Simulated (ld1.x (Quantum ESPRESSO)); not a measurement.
## bromine (Br): TM pseudisation with PBE, scalar-relativistic reference atom.

- Element: bromine
- Generator: ld1.x (Quantum ESPRESSO) 7.5
- Type: norm-conserving Troullier–Martins (Kleinman–Bylander form)
- Functional: PBE
- Relativity: scalar-relativistic
- Frozen core: [Ar] 3d10
- Valence charge: 7
- Reference configuration: 4s1.75 4p5.25
- Partial waves: 4p (bound): rc 1.20 bohr; 4s (bound): rc 1.55 bohr
- Local potential: the s channel
- Core correction: Bessel-smoothed model core inside 0.80 bohr

All-electron outer shells of the reference configuration (PBE, scalar-relativistic, ld1.x):

```csv
shell,level (eV),outermost node (bohr),outermost maximum (bohr)
3p,-173.89,0.21,0.48
3d,-67.11,–,0.43
4s,-20.34,0.67,1.41
4p,-8.01,0.70,1.66
```

Q: Estimate the cutoffs (Ry, on a coarse ladder) from which the occupation-weighted sum of valence levels, in a spherical-Bessel basis at the reference potential, stays within 10 and 1 mRy of its value at 400 Ry.

A: 80 Ry and 180 Ry.

Q: Does the potential have ghost states?

A: Ghost state, extra bound levels that the all-electron valence spectrum of the same l lacks: p at -70.2 eV. A true bound ghost makes a file unfit for plane-wave use.

Q: Which valence shell sets the plane-wave cutoff?

A: 4p: its level needs 90 Ry to come within 1 mRy, against 55 Ry for 4s.

Its largest configuration-test error is -70 meV (4s2 4p2). 1 of 7 tests not solved or not reliable.

Cost: the run behind this needed 1.4 s of wall time on one thread (processor not recorded).
